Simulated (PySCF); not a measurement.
**Mayer bond orders and bond lengths**

Species: (Me)3Zr-NH-SiH3, C3H13NSiZr (singlet state).
Structure used (PBE0-D3(BJ)/def2-SVP), in Å, numbered top down from 1:
```
atom  x, y, z in Å
Zr1   -0.3796   -0.3090   -0.1367
C2     1.3130   -1.2261   -1.2452
C3    -2.2928   -1.0122   -1.0217
C4    -0.2299   -1.0269    1.9601
N5    -0.1979    1.7231   -0.1860
Si6    1.2363    2.5229    0.3946
H7     2.2165   -1.2970   -0.6118
H8     1.5927   -0.6663   -2.1553
H9     1.0461   -2.2545   -1.5556
H10   -2.4229   -0.6632   -2.0630
H11   -3.1711   -0.6675   -0.4444
H12   -2.3309   -2.1176   -1.0424
H13   -0.7534   -1.9961    2.0695
H14    0.8287   -1.1940    2.2330
H15   -0.6542   -0.3320    2.7061
H16   -0.9248    2.3323   -0.5636
H17    1.9784    3.2641   -0.6742
H18    0.9638    3.4850    1.5092
H19    2.1193    1.4283    0.9122
```

Bond orders from the PBE0/pcSseg-1 (def2-TZVP on Zr) density (PySCF). Geometry: PBE0-D3(BJ)/def2-SVP; no solvent, vibrations or thermal averaging. Atoms past krypton carry effective core potentials; spin–orbit coupling is left out.

**Question.** Set the Mayer orders of the bonds beside their lengths.

**Answer.** 
```
   bond  length (Å)  Mayer order
 Zr1–C2       2.221        0.961
 Zr1–C3       2.222        0.935
 Zr1–C4       2.221        0.958
 Zr1–N5       2.041        0.953
  C2–H7       1.106        0.919
  C2–H8       1.105        0.929
  C2–H9       1.107        0.925
 C3–H10       1.106        0.931
 C3–H11       1.106        0.931
 C3–H12       1.106        0.925
 C4–H13       1.107        0.925
 C4–H14       1.106        0.917
 C4–H15       1.104        0.930
 N5–Si6       1.742        0.968
 N5–H16       1.021        0.891
Si6–H17       1.498        0.921
Si6–H18       1.497        0.922
Si6–H19       1.499        0.923
```

Bonds between the same two heavy elements. C–Zr: lowest Zr1–C3 (0.935, 2.222 Å), highest Zr1–C2 and Zr1–C4 (0.961, 2.221 Å). Bonds named together lie within 0.004.

**Question.** Sum the orders of all bonds at each heavy atom with more than one neighbour.

**Answer.** Zr1 3.807, C2 3.734, C3 3.722, C4 3.730, N5 2.812, Si6 3.734. Orders between atoms that aren't bonded are not in these sums.

For a closed shell the Mayer order of atoms A and B is Σ (PS)μν (PS)νμ over the basis functions μ on A and ν on B, with P the density and S the overlap matrix.

The PBE0/pcSseg-1 Zr:def2-TZVP NMR shielding run behind this (19 atoms in its input) took 46 s (wall time) on one thread of Arm Neoverse V1, with a peak memory of 1.1 GiB. The host was shared, so the time is rough.
